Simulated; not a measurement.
Two members of one family (Series Cu(hfac)L), computed with an electronic-structure code in the gas phase. Binding counts from free atoms in the multiplicity of their measured ground term, without zero-point energy. Sets without diffuse functions give affinities that are too small. Names give formal oxidation states. A dash marks a value that wasn't run or was left out as unsound. The structures are stationary points that may keep the symmetry of their start. Remarks come from the PBE and PBE0 runs and from stability tests at other levels; not every state was tested. A HOMO above zero means that the electron is unbound at that level and held by the basis, or that self-interaction error raises the level; the energy of removing that electron tells which. HOMO above LUMO (over both spins in singlets and doublets, within one spin in higher multiplets; at PBE or PBE0), or a gap under 0.15 eV within one spin, warns that the state may not be the lowest or that an electron is smeared out.

First: Cu(hfac)(PH3) (singlet, charge 0, PBE-D4/def2-SVP geometry).

Cartesian coordinates in Å:
```
Cu -0.6872 -1.4316 -0.7738
O 0.6907 -1.2119 0.6221
C 1.0480 -0.0682 1.0406
C 2.1325 -0.1305 2.1407
F 3.2008 -0.8275 1.7036
F 1.6435 -0.7574 3.2325
F 2.5633 1.0920 2.5241
C 0.5784 1.1996 0.6385
C -0.4304 1.3794 -0.3316
C -0.8875 2.8218 -0.6492
F -0.8277 3.0491 -1.9769
F -0.1329 3.7602 -0.0324
F -2.1671 2.9958 -0.2531
O -1.0535 0.4962 -0.9960
H 1.0122 2.0878 1.1094
P -1.4844 -3.1706 -1.7435
H -1.6574 -4.4035 -1.0316
H -0.7651 -3.7177 -2.8553
H -2.7761 -3.1628 -2.3682
```

| level | HOMO (eV) | LUMO (eV) | gap (eV) | vertical IE (eV) | vertical EA (eV) | vertical triplet (eV) | binding per atom (eV) |
| --- | --- | --- | --- | --- | --- | --- | --- |
| PBE-D4/def2-SVP | -5.20 | -2.83 | 2.37 | – | – | – | 4.64 |
| PBE-D4/def2-TZVP | -5.56 | -3.17 | 2.39 | 8.33 | 0.63 | 2.66 | 4.49 |
| r2SCAN-D4/def2-TZVP | -5.73 | -3.12 | 2.62 | – | – | 2.64 | 4.33 |
| PBE0-D4/def2-SVP | -6.82 | -2.09 | 4.73 | – | – | – | 4.41 |
| PBE0-D4/def2-TZVP | -7.09 | -2.33 | 4.76 | 8.69 | 0.69 | 2.71 | 4.30 |

Metal–donor distances: 2 × O 1.97 Å, 1 × P 2.15 Å. Remarks: HOMO above zero (-1 doublet), gap within one spin near zero at PBE or PBE0 (-1 doublet), gap within one spin near zero at PBE or PBE0 (triplet).

Second: Cu(hfac)(C2Me2) (singlet, charge 0, PBE-D4/def2-SVP geometry).

```xyz
25

Cu   -0.3940    0.4150    0.6158
O     0.3410   -1.3986    0.5034
C     0.9013   -1.8244   -0.5529
C     1.3950   -3.2827   -0.4342
F     2.1568   -3.4303    0.6674
F     2.1254   -3.6770   -1.5022
F     0.3377   -4.1157   -0.3256
C     1.0927   -1.1516   -1.7765
C     0.6289    0.1591   -2.0188
C     0.8301    0.7523   -3.4307
F     1.3033    2.0102   -3.3499
F    -0.3540    0.7909   -4.0812
F     1.6909    0.0301   -4.1830
O     0.0173    0.9393   -1.2262
H     1.6132   -1.6761   -2.5839
C    -1.1109    0.8244    2.4032
C    -1.1309   -0.0795    3.5643
C    -1.2610    1.8419    1.6653
C    -1.6215    3.1904    1.2010
H    -0.1086   -0.4240    3.8206
H    -1.5613    0.4315    4.4507
H    -1.7327   -0.9863    3.3557
H    -2.0085    3.8030    2.0429
H    -2.4025    3.1467    0.4148
H    -0.7477    3.7114    0.7602
```

Problem. What does the change do? Estimate second minus first.

Solution. 
| level | Δ HOMO (eV) | Δ LUMO (eV) | Δ gap (eV) | Δ vertical IE (eV) | Δ vertical EA (eV) | Δ vertical triplet (eV) | Δ binding per atom (eV) |
| --- | --- | --- | --- | --- | --- | --- | --- |
| PBE-D4/def2-SVP | -0.45 | -0.12 | 0.33 | – | – | – | 0.29 |
| PBE-D4/def2-TZVP | -0.25 | -0.05 | 0.20 | 0.02 | 0.06 | -0.03 | 0.30 |
| r2SCAN-D4/def2-TZVP | -0.24 | -0.06 | 0.18 | – | – | -0.07 | 0.30 |
| PBE0-D4/def2-SVP | -0.32 | -0.14 | 0.17 | – | – | – | 0.32 |
| PBE0-D4/def2-TZVP | -0.12 | -0.08 | 0.04 | 0.05 | 0.11 | -0.05 | 0.32 |

Metal–donor distances: 2 × O 1.96 Å, 2 × C 1.97 Å. Remarks: gap within one spin near zero at PBE or PBE0 (+1 doublet), HOMO above zero (-1 doublet).

Wall time of the runs with 19 to 25 atoms in the input: PBE-D4/def2-SVP single point (2 runs), 2.3 to 8.5 s each; PBE0-D4/def2-SVP single point (2 runs), 2.7 to 8.5 s each; PBE-D4/def2-TZVP single point (8 runs), 3.1 to 10 s each; r2SCAN-D4/def2-TZVP single point (4 runs), 3.2 to 15 s each; PBE0-D4/def2-TZVP single point (8 runs), 4.1 to 21 s each; PBE-D4/def2-SVP relaxation (2 runs), 67 to 98 s each. They ran on one NVIDIA H100 GPU, with 2 threads of AMD EPYC 7R13. Launch command of the longest: `dft run in.yaml --threads 2 --pin off --events-out ev --progress --plain --max-ram 32768MiB --backend cuda --devices 0, --max-vram 18GiB`. The times give a sense of scale, and aren't a controlled comparison. The hosts and some GPUs were shared with other jobs. The program was a development build.
